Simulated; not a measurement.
`C[N](C)[AlH][Cl]` + `C=[CH][GeH3]` → `C=[CH][AlH][Cl]` + `C[N](C)[GeH3]` at 600 K and 1 bar (redistribution).

Isolated molecules relaxed with PBE0-D4/def2-TZVP; ΔE leaves out vibrations. CBS: MP2 limit from def2 TZ/QZ plus the TZ coupled-cluster correction, frozen cores. For Ge outer-core shells are correlated without core-valence functions, which leaves a few kJ/mol of doubt a bond. Scalar relativity is left out up to krypton. One conformer a species, not always the lowest.

```json
{"species": "`C[N](C)[AlH][Cl]`", "CCSD(T)/CBS energy (Eh)": "-836.90351", "H − E (kJ/mol)": "303.8", "S (J/(mol·K))": "451.1"}
{"species": "`C=[CH][GeH3]`", "CCSD(T)/CBS energy (Eh)": "-2155.78858", "H − E (kJ/mol)": "218.7", "S (J/(mol·K))": "371.2"}
{"species": "`C=[CH][AlH][Cl]`", "CCSD(T)/CBS energy (Eh)": "-780.34819", "H − E (kJ/mol)": "181.9", "S (J/(mol·K))": "394.7"}
{"species": "`C[N](C)[GeH3]`", "CCSD(T)/CBS energy (Eh)": "-2212.31524", "H − E (kJ/mol)": "339.1", "S (J/(mol·K))": "433.3"}
```

H − E and S are ideal-gas, rigid-rotor, harmonic terms from PBE0-D4/def2-TZVP, for one conformer and one mirror image of each species. 1 Eh = 2625.50 kJ/mol, R = 8.31446 J/(mol·K).

Problem. By hand: ΔE, ΔH, ΔS and ΔG.

Solution. ΔE = (-780.34819) + (-2212.31524) − (-836.90351) − (-2155.78858) = 0.02866 Eh = 75.2 kJ/mol. Δ(H − E) = 181.9 + 339.1 − 303.8 − 218.7 = -1.5, so ΔH = 73.7 kJ/mol. ΔS = 394.7 + 433.3 − 451.1 − 371.2 = 5.7 J/(mol·K). ΔG = 73.7 − 600 × (5.7)/1000 = 70.3 kJ/mol.

Problem. By hand: the equilibrium constant, and the temperature at which ΔG would vanish if ΔH and ΔS stayed fixed.

Solution. log₁₀ K = −ΔG/(RT ln 10) = -6.1. ΔG = 0 at ΔH/ΔS = 12930 K, far beyond where these terms or the molecules hold.

The number of gas molecules stays the same, so ΔS is small and ΔH decides. A doubt of 5 kJ/mol in ΔE shifts log₁₀ K by 0.4 here. Other conformers and mirror images would add mixing entropy, several J/(mol·K) or more a flexible species. These are equilibria of isolated gas molecules and say nothing of rates. Largest T1 diagnostic: 0.012 (customary marks: 0.02 for closed shells, 0.045 for open ones).

Wall-clock times of runs on species here (8 to 13 atoms): PBE0-D4/def2-TZVP relaxation (4 runs), 19 to 28 s each; PBE0-D4/def2-TZVP vibrational analysis (4 runs), 2 to 3.4 min each. They ran on 2 to 4 threads of Arm Neoverse V1 or Arm Neoverse V2 (where recorded). Some hosts were shared with other jobs. The program was a development build.
